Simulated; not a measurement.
Results at the PBE0-D4/def2-TZVP geometry: size of the dipole moment (B3LYP/def2-TZVPP) 2.07 D; zero-point energy (PBE0-D4/def2-TZVP) 187.1 kJ/mol; size of the dipole moment (ωB97M-V/def2-TZVPP) 2.07 D.

Each molecule was computed in one conformer, which needn't be the lowest.

Q: Which molecule gave them?
A. `C=C[Si](N)F`•
B. `[CH2]N`•
C. `[SH]`•
D. `S[SiH]Cl`•

A: A. The others give `[CH2]N`•: 1.20, 131.9, 1.20; `S[SiH]Cl`•: 1.74, 49.8, 1.77; `[SH]`•: 0.84, 16.2, 0.83.

B3LYP here is the variant with VWN-RPA as its local correlation; programs differ in this.

Wall times of runs on species here: PBE0-D4/def2-TZVP vibrational analysis (4 runs), 3.9 s to 1.9 min each. They ran on 2 to 4 threads of AMD EPYC 7R13 or Arm Neoverse V2 (where recorded). Some shared hosts; development build.
